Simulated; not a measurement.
Reactions of CH₇NO₂Si, SMILES `CO[SiH](N)O`.

Program: an electronic-structure code. Geometries: PBE0-D4/def2-TZVP. ΔE: electronic, gas phase. CCSD(T)/CBS is the MP2 limit (def2-TZVPP, def2-QZVPP) plus CCSD(T) − MP2 in def2-TZVPP, frozen cores. This one scheme is used for every species. Functionals use def2-TZVPP. B3LYP here is the variant with VWN-RPA as its local correlation; programs differ in this. For Ge outer-core shells are correlated without core-valence functions, which leaves a few kJ/mol of doubt a bond. Scalar relativity is left out up to krypton. Each species was taken in one conformer, which may not be the lowest.

| reaction | HF/CBS(def2) (kJ/mol) | B3LYP-D4 (kJ/mol) | CCSD(T)/CBS(def2) (kJ/mol) |
| --- | --- | --- | --- |
| `CO[SiH](N)O` → `N[SiH2]OCO` | 169 | 163 | 167 |
| `CO[SiH](N)O` + NH₃ → `CO[SiH](N)N` + H₂O | 54 | 45 | 43 |
| `CO[SiH](N)O` + CH₃NH₂ → `NC[SiH](N)O` + CH₃OH | 141 | 120 | 119 |
| `CO[SiH](N)O` + HCl → `N[SiH](O)Cl` + CH₃OH | 7 | 4 | 3 |
| `CO[SiH](N)O` + `O[SiH3]` → `CO[SiH](N)O[SiH3]` + H₂O | -22 | -24 | -25 |
| `CO[SiH](N)O` → CH₃OH + `N[Si]O` | 259 | 241 | 251 |
| `CO[SiH](N)O` + `C[SiH](F)F` → `CO[SiH](C)N` + `O[SiH](F)F` | 5 | 2 | 2 |
| `CO[SiH](N)O` + H₂S → `CO[SiH](O)S` + NH₃ | 16 | 4 | 3 |
| `CO[SiH](N)O` + `O[SiH3]` → `CO[SiH](O)O[SiH3]` + NH₃ | -79 | -71 | -70 |
| `CO[SiH](N)O` + `C[SiH2][GeH3]` → `CO[SiH](C)O` + `N[SiH2][GeH3]` | 24 | 22 | 24 |

Largest T1 diagnostic: 0.014, for `N[Si]O`.

Wall-clock times of runs on species here (2 to 15 atoms): PBE0-D4/def2-TZVPP single point (22 runs), 0.2 to 15 s each on 2 to 4 threads, plus one NVIDIA H100 GPU for 5 of the runs; PBE0-D4/def2-TZVP vibrational analysis (14 runs), 0.8 s to 2.9 min each on 2 to 4 threads. They ran on various AMD EPYC and Arm Neoverse processors (where recorded). Some hosts and some GPUs were shared, so the times are rough. The program was a development build.
